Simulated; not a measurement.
Reactions of FH₄SbSeSi (`F[SiH2][SbH][SeH]`).

Isolated molecules relaxed with PBE0-D4/def2-TZVP; ΔE leaves out vibrations. CCSD(T)/CBS adds triple-zeta CCSD(T) − MP2 to the extrapolated MP2 energy (def2 sets, frozen cores). This one scheme is used for every species, atoms too. For atomizations the MP2-based limit and the directly extrapolated one differ by several kJ/mol either way, and by 10 to 25 for some Ge, Se and Sn compounds, so smaller differences from it don't rank the levels. Functionals use def2-TZVPP. B3LYP here is the variant with VWN-RPA as its local correlation; programs differ in this. No spin–orbit coupling; open shells (•) take unrestricted orbitals. Spin–orbit coupling would lower the free atoms: a little for F, Si; clearly for Se. Elements past krypton have def2 core potentials. For Ga, Sb, Se outer-core shells are correlated without core-valence functions, so the limit isn't a true one: a few kJ/mol of doubt a bond, and 10 to 20 or more in all where bonds break to atoms. Scalar relativity is left out up to krypton. One conformer a species, not always the lowest.

```tsv
reaction	B3LYP-D4 (eV)	ωB97X-V (eV)
`F[SiH2][SbH][SeH]` + CH₄ → `[CH3][SbH][SeH]` + `F[SiH3]`	0.58	0.53
`F[SiH2][SbH][SeH]` + `[GaH3]` → `[GaH2][SbH][SeH]` + `F[SiH3]`	-0.45	-0.41
`F[SiH2][SbH][SeH]` → F• + 4 H• + Sb• + Se• + Si•	23.31	23.56
`F[SiH2][SbH][SeH]` + `C[SiH2]N` → `N[SiH2]C[SeH]` + `F[SiH2][SbH2]`	1.15	1.07
`F[SiH2][SbH][SeH]` + `[CH3][AlH][CH]=N` → `[CH3][AlH][C](=N)[SeH]` + `F[SiH2][SbH2]`	0.67	0.69
`F[SiH2][SbH][SeH]` + `[CH3][Ga]([F])[F]` → `[F][Ga]([F])[CH2][SeH]` + `F[SiH2][SbH2]`	1.30	1.22
`F[SiH2][SbH][SeH]` + H–F → `[F][SbH][SeH]` + `F[SiH3]`	-0.21	-0.24
`F[SiH2][SbH][SeH]` + `N[SiH2][AlH2]` → `N[SiH2][AlH][SeH]` + `F[SiH2][SbH2]`	-0.64	-0.69
`F[SiH2][SbH][SeH]` → `[F][SbH][SeH]` + `[SiH2]`	3.53	3.66
`F[SiH2][SbH][SeH]` + H₂ → `F[SiH2][SbH2]` + H₂Se	0.50	0.39
```

(1) Give the CCSD(T)/CBS values in the same order. (An estimate is asked.)

Largest T1 diagnostic: 0.014, for `[SiH2]`.

Answers

(1) Computed: 0.52, -0.48, 23.51, 1.13, 0.73, 1.28, -0.09, -0.68, 3.65, 0.51 eV.

Wall times of runs on species here (2 to 11 atoms): PBE0-D4/def2-TZVPP single point (20 runs), 0.05 to 4.6 s each; B3LYP-D4/def2-TZVPP single point (20 runs), 0.1 to 6.5 s each; wB97X-V/def2-TZVPP single point (20 runs), 0.15 to 11 s each; PBE0-D4/def2-TZVP relaxation (20 runs), 0.15 s to 1.8 min each; PBE0-D4/def2-TZVP vibrational analysis (17 runs), 0.15 s to 3.2 min each; CCSD(T)/def2-TZVPP single point (20 runs), 0.1 s to 5.2 min each. They ran on 2 to 4 threads of various AMD EPYC and Arm Neoverse processors (where recorded). Some hosts were shared, and the program was a development build.
